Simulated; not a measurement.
Cost and result up the ladder for cis-Ni(OH)2(en)2 (C₄H₁₈N₄NiO₂) (29 atoms). Charge 0, multiplicity 3. Geometry: PBE-D4/def2-SVP.

```
atom    x (Å)    y (Å)    z (Å)
  C1   1.5126   1.9219   1.2910
  C2   0.3688   2.7512   0.6969
  C3  -0.6684  -2.7785   0.1630
  C4  -1.9498  -1.9605  -0.0314
  N5   1.1042   0.5121   1.4380
  N6  -0.0327   2.1448  -0.5638
  N7   0.4156  -2.1107  -0.5421
  N8  -1.7458  -0.5701   0.4171
 Ni9   0.1538   0.0138  -0.4436
 O10   1.9011   0.6104  -1.2717
 O11  -0.6947  -0.5011  -2.2070
 H12   1.9480   0.1940  -2.1530
 H13  -0.1932  -0.0356  -2.9027
 H14   0.5991   0.3531   2.3202
 H15   1.9327  -0.0935   1.4466
 H16   1.8648   2.3828   2.2418
 H17   2.3467   1.9185   0.5602
 H18  -0.4959   2.7684   1.4031
 H19   0.7206   3.8091   0.6086
 H20   0.8155   1.9324  -1.1791
 H21  -0.7793   2.6441  -1.0560
 H22   0.1260  -1.8470  -1.5370
 H23   1.3158  -2.5968  -0.4941
 H24  -0.8705  -3.8223  -0.1841
 H25  -0.4257  -2.8535   1.2504
 H26  -2.1530  -1.8984  -1.1198
 H27  -2.8060  -2.4669   0.4697
 H28  -1.8948  -0.4724   1.4304
 H29  -2.4153   0.0509  -0.0514
```

The program on 2 threads of AMD EPYC 7R13 on a shared host and a share (18 GiB) of an NVIDIA H100 80GB HBM3. Times are rough, and most runs start from the orbitals of an earlier one. PBE0-D4/def2-TZVP serves as the yardstick here, not as an exact answer. Differences are given only for rows in sets of like size (and for xTB, whose basis is part of the method), since another set adds its own error. Binding counts from free atoms at the same level (C triplet, N quartet, Ni triplet, O triplet, H doublet; other spins of the atoms weren't run), without zero-point energy or a counterpoise term.

Correlated methods freeze 15 core orbitals; core or outer-core shells of Ni are correlated, in sets that lack core-valence functions. Single mean-field runs in def2-TZVP are fitted with def2-universal-jkfit. No other spin state of charge 0 was run. Another isomer (triplet) lies 0.10 eV lower at PBE0-D4/def2-TZVP; other spin states weren't run for this one.

Run but left out: HF/STO-3G (⟨S²⟩ 3.00, where a pure state has 2.00).

Correlated methods converge slowly with the basis.

```json
{"level": "r2SCAN-D4/def2-TZVP", "functions": "463", "binding energy per atom (eV)": "3.77", "difference from PBE0-D4/def2-TZVP (eV)": "0.00"}
{"level": "PBE0-D4/def2-SVP", "functions": "261", "binding energy per atom (eV)": "3.83", "difference from PBE0-D4/def2-TZVP (eV)": "–"}
{"level": "PBE-D4/def2-SVP", "functions": "261", "binding energy per atom (eV)": "3.93", "difference from PBE0-D4/def2-TZVP (eV)": "–"}
{"level": "B97M-V/def2-TZVP", "functions": "463", "binding energy per atom (eV)": "3.75", "difference from PBE0-D4/def2-TZVP (eV)": "-0.02"}
{"level": "MP2/def2-TZVP", "functions": "463", "binding energy per atom (eV)": "3.67", "difference from PBE0-D4/def2-TZVP (eV)": "-0.10"}
{"level": "PBE-D4/def2-TZVP (with forces)", "functions": "463", "binding energy per atom (eV)": "3.86", "difference from PBE0-D4/def2-TZVP (eV)": "0.09"}
{"level": "PBE0-D4/def2-TZVP", "functions": "463", "binding energy per atom (eV)": "3.77", "difference from PBE0-D4/def2-TZVP (eV)": "0.00"}
```

Task: Estimate how long each takes.

Result: PBE-D4/def2-SVP 3.6 s; PBE-D4/def2-TZVP (with forces) 3.8 s; PBE0-D4/def2-TZVP 4.2 s; MP2/def2-TZVP 4.2 s; r2SCAN-D4/def2-TZVP 4.5 s; PBE0-D4/def2-SVP 4.6 s; B97M-V/def2-TZVP 6.5 s. On shared hardware such times vary by a factor of up to 3.
